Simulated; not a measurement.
Isoelectronic series with 20 electrons, each ion in its NIST ground configuration. Method: scalar-relativistic Kohn-Sham, PBE, spin-unpolarised, spherical densities, point nucleus; computed with a radial shooting solver on a logarithmic mesh with Libxc functionals. Total energies (hartree) and orbital eigenvalues (hartree):

ion    configuration  E (hartree)         3d         3p
Cs35+       [Ar] 3d2   -6863.4194  -83.36707  -91.66475
Eu43+       [Ar] 3d2   -9286.5858  -121.9813  -132.8662
Lu51+       [Ar] 3d2  -12135.4117  -167.9151  -182.0890
Au59+       [Ar] 3d2  -15447.6763  -221.2487  -239.6454
Fr67+       [Ar] 3d2  -19274.1620  -282.0778  -305.9056
Am75+       [Ar] 3d2  -23685.4502  -350.5109  -381.3036
Lr83+       [Ar] 3d2  -28784.8136  -426.6679  -466.3427

Timing: 7 timed runs behind this took 0.06 to 0.07 s of wall time each (median 0.06 s), on one thread (processor not recorded).
